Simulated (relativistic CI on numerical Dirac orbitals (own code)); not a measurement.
# Line list: Forbidden lines, Ds11+

Computed by Dirac-Coulomb-Breit CI, KLI orbitals optimised for each configuration, model QED (radiative potential, 1s self-energy scaled to tabulated hydrogen-like ionisation energies), unscaled Slater integrals (own radial code, finite nucleus).

Configurations in the expansion (outside the closed core [Xe] 4f14): 5d10 5f13 6s2 6p6, 5d10 5f14 6s2 6p5, 5d10 5f13 6s2 6p5 6d, 5d10 5f14 6s 6p6, 5d10 5f13 6s2 6p5 6f, 5d10 5f12 6s2 6p6 6d, 5d10 5f13 6s 6p6 6d, 5d10 5f13 6s2 6p5 7s, 5d10 5f12 6s2 6p6 5g, 5d10 5f12 6s2 6p6 7s, 5d10 5f13 6s2 6p5 6g, 5d10 5f13 6s2 6p5 7p, 5d10 5f13 6s 6p6 6f, 5d9 5f14 6s2 6p6, 5d10 5f12 6s2 6p6 7p, 5d10 5f12 6s2 6p6 6f, 5d10 5f13 6s2 6p5 7d, 5d10 5f13 6s2 6p5 5g, 5d10 5f13 6p6 6d2, 5d10 5f14 6p5 6d2, 5d10 5f13 6p5 6d3, 5d10 5f13 6p5 6d2 6f, 5d10 5f12 6p6 6d3. Double excitations out of closed p, d and f shells are left out; levels of such configurations are missing from the list, as are those of other unlisted configurations, and high levels can miss mixing partners. Some configurations lack a partner that the ground configuration has and come out too high, among them 5d10 5f13 6s2 6p5 7s, 5d10 5f12 6s2 6p6 5g, 5d10 5f12 6s2 6p6 7s, 5d10 5f13 6s2 6p5 6g, 5d10 5f13 6s2 6p5 7p.

```
λ vac (Å)                              Lower                               Upper  Type   A (s⁻¹)        gf  Branching (%)
   285.13      5d10 5f14 6s2 6p5 2P°_3/2 [1]       5d10 5f14 6s2 6p5 2P°_1/2 [4]    E2  3.74e+05  9.12e-06           36.3
   285.13      5d10 5f14 6s2 6p5 2P°_3/2 [1]       5d10 5f14 6s2 6p5 2P°_1/2 [4]    M1  6.53e+05  1.59e-05           63.4
   479.85    5d10 5f13 6s2 6p5 6d 4D_7/2 [5]   5d10 5f12 6s2 6p6 6d 4G_11/2 [91]    E2  3.83e+03  1.59e-06           17.2
   489.12    5d10 5f13 6s2 6p5 6d 4D_7/2 [5]   5d10 5f13 6s2 6p5 7s 4G_11/2 [87]    E2  1.04e+04  4.48e-06           20.8
   510.64    5d10 5f13 6s2 6p5 6d 4D_7/2 [5]   5d10 5f12 6s2 6p6 6d 4G_11/2 [83]    E2  1.54e+03  7.22e-07           17.3
   510.75    5d10 5f13 6s2 6p5 6d 4G_9/2 [8]   5d10 5f12 6s2 6p6 6d 4G_11/2 [91]    E2  7.63e+02  3.58e-07            3.4
   516.29    5d10 5f13 6s2 6p5 6d 2G_7/2 [6]   5d10 5f13 6s2 6p5 7s 4G_11/2 [87]    E2  2.07e+03  9.91e-07            4.1
   521.27    5d10 5f13 6s2 6p5 6d 4G_9/2 [8]   5d10 5f13 6s2 6p5 7s 4G_11/2 [87]    E2  3.85e+03  1.88e-06            7.7
   540.33    5d10 5f13 6s2 6p5 6d 2G_7/2 [6]   5d10 5f12 6s2 6p6 6d 4G_11/2 [83]    E2  2.26e+03  1.19e-06           25.3
   542.74  5d10 5f13 6s2 6p5 6d 4I_15/2 [21]  5d10 5f12 6s2 6p6 6d 4K_17/2 [100]    E2  1.60e+03  1.27e-06           39.7
   543.17   5d10 5f13 6s2 6p5 6d 2G_9/2 [14]   5d10 5f12 6s2 6p6 6d 4G_11/2 [91]    E2  1.29e+03  6.84e-07            5.8
   545.04  5d10 5f13 6s2 6p5 6d 2I_13/2 [13]   5d10 5f13 6s2 6p5 7s 4G_11/2 [87]    E2  5.01e+03  2.68e-06           10.0
   552.78   5d10 5f13 6s2 6p5 6d 4F_9/2 [15]   5d10 5f12 6s2 6p6 6d 4G_11/2 [91]    E2  5.05e+03  2.78e-06           22.7
   556.43   5d10 5f13 6s2 6p5 6d 2G_9/2 [14]   5d10 5f12 6s2 6p6 6d 4I_13/2 [86]    E2  1.21e+03  7.84e-07           27.8
   559.87  5d10 5f13 6s2 6p5 6d 4H_13/2 [23]  5d10 5f12 6s2 6p6 6d 4K_17/2 [100]    E2  1.82e+03  1.54e-06           45.2
   565.13   5d10 5f13 6s2 6p5 6d 4F_9/2 [15]   5d10 5f13 6s2 6p5 7s 4G_11/2 [87]    E2  5.61e+03  3.22e-06           11.2
   568.47  5d10 5f13 6s2 6p5 6d 4G_11/2 [17]   5d10 5f12 6s2 6p6 6d 4G_11/2 [91]    E2  4.13e+03  2.40e-06           18.6
   570.01   5d10 5f13 6s2 6p5 6d 4D_7/2 [12]   5d10 5f12 6s2 6p6 6d 4G_11/2 [83]    E2  9.91e+02  5.79e-07           11.1
   570.46  5d10 5f13 6s2 6p5 6d 2H_11/2 [11]   5d10 5f12 6s2 6p6 6d 2K_15/2 [81]    E2  1.68e+03  1.31e-06           51.8
   576.43  5d10 5f13 6s2 6p5 6d 2I_13/2 [13]   5d10 5f12 6s2 6p6 6d 2K_15/2 [81]    E2  1.45e+03  1.16e-06           44.8
   581.54  5d10 5f13 6s2 6p5 6d 4G_11/2 [17]   5d10 5f13 6s2 6p5 7s 4G_11/2 [87]    E2  6.19e+03  3.76e-06           12.4
   583.01  5d10 5f13 6s2 6p5 6d 4G_11/2 [17]   5d10 5f12 6s2 6p6 6d 4I_13/2 [86]    E2  1.18e+03  8.42e-07           27.2
   613.63  5d10 5f13 6s2 6p5 6d 4I_15/2 [21]   5d10 5f12 6s2 6p6 6d 4G_11/2 [91]    E2  3.35e+03  2.27e-06           15.0
   628.87  5d10 5f13 6s2 6p5 6d 4I_15/2 [21]   5d10 5f13 6s2 6p5 7s 4G_11/2 [87]    E2  9.91e+03  7.05e-06           19.8
   647.91      5d10 5f14 6s2 6p5 2P°_3/2 [1]       5d10 5f13 6s2 6p6 2F°_7/2 [2]    E2  1.11e+03  5.57e-07          100.0
   664.90  5d10 5f13 6s2 6p5 6d 4I_15/2 [21]   5d10 5f12 6s2 6p6 6d 4G_11/2 [83]    E2  1.49e+03  1.19e-06           16.7
   751.40  5d10 5f13 6s2 6p5 6d 4H_13/2 [42]   5d10 5f13 6s2 6p5 7s 4G_11/2 [87]    E2  2.74e+03  2.78e-06            5.5
   1844.3  5d10 5f13 6s2 6p5 6d 4I_15/2 [21]   5d10 5f13 6s2 6p5 6d 2I_13/2 [63]    M1  1.78e+03  1.27e-05           77.7
   2004.5  5d10 5f13 6s2 6p5 6d 2I_13/2 [13]   5d10 5f13 6s2 6p5 6d 2I_11/2 [41]    M1  1.55e+03  1.12e-05           90.2
   2333.9      5d10 5f13 6s2 6p6 2F°_7/2 [2]       5d10 5f13 6s2 6p6 2F°_5/2 [3]    M1  1.21e+03  5.92e-06           61.7
```

Terms are leading LS components. Brackets give the number of a level in order of energy, since labels repeat. The list gives strong lines, with weight on those to low levels, among the lowest 400 of 9340 levels, so that lines to higher ones, which can be the strongest, are missing. Levels whose partners in the same complex of configurations lie outside the list can be far off, and so can their lines. Rates are taken at the computed energies, electric ones in the length gauge.

At this charge transitions that keep the count of f electrons are usually good to a few per cent. Levels and lines within the n = 5 or 6 shells can be off by up to 10 % or somewhat more, and those that change n by about 2 %, since core polarisation is missing. Levels that differ in their count of f electrons can be misplaced by several ten thousand cm⁻¹, since the correlation energy of f electrons is missing or only estimated; rates across such gaps can be off by orders of magnitude. The computed lowest level isn't the tabulated ground level, which NIST ASD gives as 5f13 2F°7/2; for such ions that label comes from theory and may be the wrong one.

LS names give the leading component of a level, which can be under half, so a name can repeat, a term be missing and a line seem to break the LS rules.

Time and hardware: the calculation behind this took 50 s on one thread of Intel Xeon Platinum 8259CL (Skylake/Cascade Lake). The host was shared with other jobs, which can slow a run.
